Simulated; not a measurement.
**Which method gave which barrier?**

Saddle point of CH$_{9}$NOSi, singlet (CH₇NOSi ([CH3][O][SiH2][NH2]) + H₂ → CH₆OSi ([CH3][O][SiH3]) + NH₃; bonds formed: Si1–H8, N2–H7; bonds broken: Si1–N2, H7–H8), PBE0-D4/def2-TZVP structure:

```json
{"atom": "Si1", "x (Å)": "-0.3508", "y (Å)": "-0.6613", "z (Å)": "0.5718"}
{"atom": "N2", "x (Å)": "1.4568", "y (Å)": "-1.1704", "z (Å)": "0.5665"}
{"atom": "O3", "x (Å)": "-1.0175", "y (Å)": "0.0181", "z (Å)": "-0.7660"}
{"atom": "C4", "x (Å)": "-1.0338", "y (Å)": "1.3629", "z (Å)": "-1.1757"}
{"atom": "H5", "x (Å)": "-0.7180", "y (Å)": "-0.3294", "z (Å)": "1.9723"}
{"atom": "H6", "x (Å)": "-0.9423", "y (Å)": "-2.0241", "z (Å)": "0.3714"}
{"atom": "H7", "x (Å)": "1.4574", "y (Å)": "0.0265", "z (Å)": "0.7488"}
{"atom": "H8", "x (Å)": "0.7102", "y (Å)": "0.8832", "z (Å)": "0.7164"}
{"atom": "H9", "x (Å)": "1.7616", "y (Å)": "-1.8746", "z (Å)": "1.2311"}
{"atom": "H10", "x (Å)": "1.8170", "y (Å)": "-1.3891", "z (Å)": "-0.3558"}
{"atom": "H11", "x (Å)": "-0.1468", "y (Å)": "1.9017", "z (Å)": "-0.8285"}
{"atom": "H12", "x (Å)": "-1.0717", "y (Å)": "1.3880", "z (Å)": "-2.2673"}
{"atom": "H13", "x (Å)": "-1.9221", "y (Å)": "1.8685", "z (Å)": "-0.7849"}
```

Computed with an electronic-structure code (basis: def2-TZVPP, with def2-QZVPP for the basis limit); correlated methods freeze the cores. B3LYP uses VWN-RPA correlation. Extrapolation: Hartree–Fock as exp(−7.88 √X), correlation as X^−2.97. Four methods, as single points on the PBE0-D4 structures, gave these electronic barriers from the start structure: 33.14, 49.54, 51.55, 64.97 kcal/mol.

Problem. The methods were, in alphabetical order, B3LYP-D4, HF, MP2, SPW92. Which gave which? (A judgement: the text doesn't fix the answer.)

Solution. The calculation gives: SPW92 33.14; B3LYP-D4 49.54; MP2 51.55; HF 64.97 kcal/mol. For comparison, CCSD(T) at an estimated basis limit (MP2 extrapolated from triple and quadruple zeta, plus CCSD(T) − MP2 in triple zeta) gives 51.82 kcal/mol.

The T1 diagnostic stays at or below 0.012.

Labels in which every atom is bracketed show which atoms are joined, not bond orders.

For scale, one of the runs: CCSD(T)/def2-TZVPP, 261 basis functions, launched by `dft run in.yaml --threads 4 --pin off --events-out ev --progress --plain --max-ram 9574MiB`. Time: 2.2 min of wall clock on 4 CPU threads of an Arm Neoverse V1; the host was shared. Peak host memory: 6.2 GiB.
